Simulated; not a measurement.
`F[SiH](F)O[SiH3]` + H₂ → `F[SiH2]O[SiH3]` + H–F at 600 K and 1 bar (hydrogenolysis of the Si–F bond).

Calculated with an electronic-structure code (gas phase, PBE0-D4/def2-TZVP geometries, no zero-point term in ΔE). CBS: MP2 limit from def2 TZ/QZ plus the TZ coupled-cluster correction, frozen cores. This one scheme is used for every species. Each species was taken in one conformer, which may not be the lowest.

| species | CCSD(T)/CBS energy (Eh) | H − E (kJ/mol) | S (J/(mol·K)) |
| --- | --- | --- | --- |
| `F[SiH](F)O[SiH3]` | -855.55648 | 179.8 | 465.0 |
| H₂ | -1.17544 | 43.9 | 150.8 |
| `F[SiH2]O[SiH3]` | -756.28164 | 188.3 | 432.9 |
| H–F | -100.39570 | 42.3 | 194.0 |

H − E and S are ideal-gas, rigid-rotor, harmonic terms from PBE0-D4/def2-TZVP, for one conformer and one mirror image of each species. The MP2-based limit puts H₂ 0.8 mEh under its directly extrapolated value; such offsets cancel only in part. 1 Eh = 2625.50 kJ/mol, R = 8.31446 J/(mol·K).

Problem. By hand: ΔE, ΔH, ΔS and ΔG.

Solution. ΔE = (-756.28164) + (-100.39570) − (-855.55648) − (-1.17544) = 0.05458 Eh = 143.3 kJ/mol. Δ(H − E) = 188.3 + 42.3 − 179.8 − 43.9 = 6.9, so ΔH = 150.2 kJ/mol. ΔS = 432.9 + 194.0 − 465.0 − 150.8 = 11.1 J/(mol·K). ΔG = 150.2 − 600 × (11.1)/1000 = 143.5 kJ/mol.

Problem. By hand: the equilibrium constant, and the temperature at which ΔG would vanish if ΔH and ΔS stayed fixed.

Solution. log₁₀ K = −ΔG/(RT ln 10) = -12.5. ΔG = 0 at ΔH/ΔS = 13532 K, far beyond where these terms or the molecules hold.

The number of gas molecules stays the same, so ΔS is small and ΔH decides. A doubt of 5 kJ/mol in ΔE shifts log₁₀ K by 0.4 here. Other conformers and mirror images would add mixing entropy, several J/(mol·K) or more a flexible species. Modes under 60 cm⁻¹, often nearly free rotors, make the harmonic entropy too high. These are equilibria of isolated gas molecules and say nothing of rates. Largest T1 diagnostic: 0.012 (customary marks: 0.02 for closed shells, 0.045 for open ones).

Wall-clock times of runs on species here (2 to 9 atoms): PBE0-D4/def2-TZVP relaxation (4 runs), 0.15 to 56 s each; PBE0-D4/def2-TZVP vibrational analysis (4 runs), 0.15 s to 2.1 min each. They ran on 2 to 4 threads of Intel Xeon Platinum 8375C (where recorded). Some hosts were shared, so the times are rough. The program was a development build.
